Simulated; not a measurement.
Results of a calculation; reference values are marked as such.
All-electron atom: Pu2+ in [Rn] 5f5 6f1 (not the ground configuration).

Level of theory: non-relativistic Kohn-Sham, SCAN, spin-polarised, spherical densities, point nucleus; open shells are filled with parallel spins first (spin-orbit coupling, left out, can overturn this in heavy ions); meta-GGA in the generalised Kohn-Sham scheme; relativity is left out, which matters for an element this heavy (a radial shooting solver on a logarithmic mesh with Libxc functionals).

Energy parts (eV):
part                       energy
total                  -735072.81
kinetic                 734929.84
electron-nucleus      -1741943.53
Hartree                 284241.33
exchange-correlation    -12300.45

Orbitals (lengths in bohr, moments of r in powers of bohr; r(90%) holds 90 % of the orbital's charge):
orbital  occ.  eigenvalue (eV)  r(90%)
1s down     1        -105166.4  0.0286
1s up       1        -105166.4  0.0286
2s up       1        -18358.69   0.103
2s down     1        -18358.58   0.103
2p up       3        -17770.93  0.0914
2p down     3        -17770.87  0.0914
3s up       1        -4686.336   0.243
3s down     1        -4685.758   0.243
3p up       3        -4395.349   0.235
3p down     3        -4394.775   0.235
3d up       5        -3852.936   0.211
3d down     5        -3852.401   0.211
4s up       1        -1216.834   0.504
4s down     1        -1216.583   0.504
4p up       3        -1080.767   0.509
4p down     3        -1080.459   0.509
4d up       5        -828.2217   0.515
4d down     5        -827.7766   0.515
4f up       7        -480.3867   0.516
4f down     7        -479.6351   0.515
5s up       1        -283.4369    1.03
5s down     1        -280.3430    1.02
5p up       3        -230.0424    1.08
5p down     3        -226.7072    1.08
5d up       5        -136.7094    1.22
5d down     5        -132.8963    1.22
6s up       1         -56.0313    2.28
6s down     1         -54.6021    2.32
6p up       3         -40.9080    2.56
6p down     3         -39.5744    2.59
5f up       5         -31.0778    1.84
6f up       1          -6.2303    8.35

The highest occupied level is 6f up at -6.230 eV. Summed over all electrons, <r^2> = 90.50 bohr^2, which gives a Langevin (diamagnetic) susceptibility term of -71.7 x 10^-6 cm^3/mol. The density falls to 0.001 e/bohr^3 at r = 4.15 bohr. Virial ratio -V/T = 2.00019. The electron density at the nucleus is 6e+05 e/bohr^3. The spin density at the nucleus is -0.067 e/bohr^3 (1s 0.005, 2s -0.460, 3s -0.973, 4s 0.435, 5s -3.902, 6s 4.829).

Run on one thread of a shared host, so times are rough (Arm Neoverse N1): 0.44 s of CPU time, 0.44 s wall, 15 iterations on 2626 mesh points.

Empty levels of this run are not shown, since the potential may be unsettled where no density lies.
